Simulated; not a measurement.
The numbers below are computed, except where a source is named.
Initial-state core-level shifts of the curium ion Cm+ when its valence configuration changes from [Rn] 5f7 7s2. Code: a radial shooting solver on a logarithmic mesh with Libxc functionals. Model: scalar-relativistic Kohn-Sham, PBE, spin-polarised, spherical densities, finite nucleus; open shells are filled with parallel spins first (spin-orbit coupling, left out, can overturn this in heavy ions); Fermi nuclear charge, rms radius 5.8153 fm. Shifts are changes of the shell-averaged eigenvalues in eV (positive: less bound); the change of the density at the nucleus, which sets a Mossbauer isomer shift, is in e/bohr^3, on a base of 9.651e+06.

valence               3p       4s       4f       5s  density at nucleus
5f7 6d1 7s1       +1.490   +1.491   +1.489   +1.504              -268.9
5f8 6d1           +7.477   +7.447   +7.467   +7.401              -640.2
5f6 6d1 7s2       -6.020   -5.943   -5.966   -5.798              +185.1
5f5 6d2 7s2      -12.345  -12.161  -12.207  -11.800              +379.1
5f5 7s2 7p2      -18.980  -18.769  -18.808  -18.365              +544.3
5f5 7s1 7p3      -20.128  -19.918  -19.957  -19.508              +175.0
5f3 6d2 7s2 7p2  -32.987  -32.442  -32.525  -31.331              +978.8
5f6.5 6d0.5 7s2   -2.970   -2.935   -2.947   -2.871               +91.2
5f4 7s2 7p3      -29.287  -28.899  -28.955  -28.134              +854.0

Timing: 10 timed runs behind this needed 0.33 to 0.39 s of wall time each (median 0.36 s), on one thread (processor not recorded).
